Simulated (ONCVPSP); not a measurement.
# LDA (Perdew-Wang 92) ONCV dataset for B (Z = 5), scalar-relativistic all-electron reference.

| Item | Value |
| --- | --- |
| Element | B (Z = 5) |
| Generator | ONCVPSP 4.0.1 |
| Type | optimised norm-conserving Vanderbilt (ONCV) |
| Functional | LDA (Perdew-Wang 92) |
| Relativity | scalar-relativistic |
| Frozen core | [He] |
| Valence charge | 3 |
| Reference configuration | 2s1.75 2p1.25 |
| Partial waves | 2s: rc 1.10 bohr, ncon 4, nbas 7, qcut 7.4 1/bohr, 2 projectors, debl 1.8 Ha; 2p: rc 1.90 bohr, ncon 4, nbas 9, qcut 5.3 1/bohr, 2 projectors, debl 1.1 Ha; d scattering state at 0.05 Ha: rc 1.60 bohr, ncon 4, nbas 7, qcut 6.6 1/bohr, 2 projectors, debl 1.4 Ha |
| Local potential | polynomial inside 0.75 bohr (lpopt 5, dvloc0 0 Ha) |
| Core correction | polynomial model core, fcfact 0.5 |

All-electron outer shells of the reference configuration (LDA (PZ), scalar-relativistic, ld1.x):

```csv
shell,level (eV),outermost node (bohr),outermost maximum (bohr)
1s,-178.93,–,0.21
2s,-9.51,0.46,1.52
2p,-3.84,–,1.55
```

Task: Estimate the cutoffs (Ha) at which the residual kinetic energy of the hardest occupied pseudo-wave falls to 1 and 0.1 mHa per electron.

Result: 12 Ha and 31 Ha. The cutoffs count occupied waves only; projector 2 of the s channel, the hardest unoccupied one, needs 39 Ha at the loose tolerance.

Task: Does the potential have ghost states?

Result: Ghosts flagged at negative energy: s at -117.4 eV; no localised positive-energy state flagged. A true bound ghost makes a file unfit for plane-wave use.

Task: Tests: 2s2 2p1; 2s2 2p0; 2s1 2p0; 2s2 2p0.5. Which has the largest error in its energy relative to the reference configuration, and how large is it?

Result: 2s1 2p0, with +76 meV (all-electron minus pseudo) on +32.20 eV.

The ONCVPSP run behind this took 3.7 s of wall time on one thread (processor not recorded).
